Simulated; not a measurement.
Values are calculated unless marked as measured or tabulated.
All-electron atom: Zr in [Kr] 4d2 5s2.

Code: a radial shooting solver on a logarithmic mesh with Libxc functionals. Model: scalar-relativistic Kohn-Sham, r2SCAN, spin-polarised, spherical densities, finite nucleus; open shells are filled with parallel spins first (spin-orbit coupling, left out, can overturn this in heavy ions); meta-GGA in the generalised Kohn-Sham scheme; Fermi nuclear charge, rms radius 4.2694 fm.

Energy parts (eV):
part                       energy
total                  -97935.423
kinetic                100700.826
electron-nucleus      -235798.593
Hartree                 40273.908
exchange-correlation    -3111.565

Orbitals (lengths in bohr, moments of r in powers of bohr; r(max) is where P^2 peaks):
orbital	occ.	eigenvalue (eV)	r(max)
1s up	1	-17866.03	0.02414
1s down	1	-17866.04	0.02414
2s up	1	-2487.100	0.1369
2s down	1	-2486.890	0.1369
2p up	3	-2215.435	0.1095
2p down	3	-2215.289	0.1095
3s up	1	-412.8062	0.4075
3s down	1	-412.7261	0.4075
3p up	3	-323.3868	0.4019
3p down	3	-323.2869	0.4020
3d up	5	-177.1597	0.3485
3d down	5	-176.9778	0.3486
4s up	1	-56.6611	1.081
4s down	1	-55.5020	1.077
4p up	3	-34.0555	1.183
4p down	3	-32.6390	1.176
4d up	2	-4.1686	1.594
4d down	0	-2.4940	1.571
5s up	1	-4.8647	3.115
5s down	1	-4.1106	3.308

The highest occupied level is 5s down at -4.111 eV. The electron density at the nucleus is 7.606e+04 e/bohr^3 (large components only). The density falls to 0.001 e/bohr^3 at r = 5.11 bohr. Summed over all electrons, <r^2> = 66.41 bohr^2, which gives a Langevin (diamagnetic) susceptibility term of -52.6 x 10^-6 cm^3/mol.

Time and hardware: the run behind this needed 0.2 s (wall time) on one thread (processor not recorded).
